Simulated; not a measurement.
Total energies of [Co(CO)4]- (CoC₄O₄⁻) from the program at PBE0-D4/def2-TZVPD, gas phase (1 Eh = 27.2114 eV = 2625.5 kJ/mol). The reference geometry is relaxed at r2SCAN-D4/def2-SVPD.

| state | geometry | energy (Eh) |
| --- | --- | --- |
| charge -1 singlet | reference | -1835.71480 |
| charge 0 doublet | reference | -1835.59635 |
| charge 0 doublet | relaxed at r2SCAN-D4/def2-SVPD | -1835.62244 |

Problem. Work out the vertical ionisation energy to the doublet.

Solution. E(charge 0 doublet) − E(charge -1 singlet) = -1835.59635 − (-1835.71480) = 0.11845 Eh = 3.22 eV. For comparison, −ε of the highest occupied level is 2.02 eV at this level, 1.20 eV less.

Problem. How much does the charge 0 doublet relax, and what is the adiabatic ionisation energy?

Solution. Relaxation: -1835.59635 − (-1835.62244) = 0.02609 Eh = 0.71 eV. Adiabatic ionisation energy: 0.09236 Eh = 2.51 eV, without zero-point energy. 

The restricted singlet is unstable towards broken spin symmetry in Hartree–Fock (as tested in another run); at PBE0-D4/def2-TZVPD this wasn't settled.

Time and hardware: 3 timed runs behind this (PBE0-D4/def2-TZVPD single point; inputs of 9 atoms) took 12 s to 2.4 min of wall time each, on 4 threads of Arm Neoverse V1. Launch command: `dft run in.yaml --threads 4 --pin off --events-out ev --progress --plain --max-ram 4787MiB`. The hosts were shared with other jobs. The program was a development build.
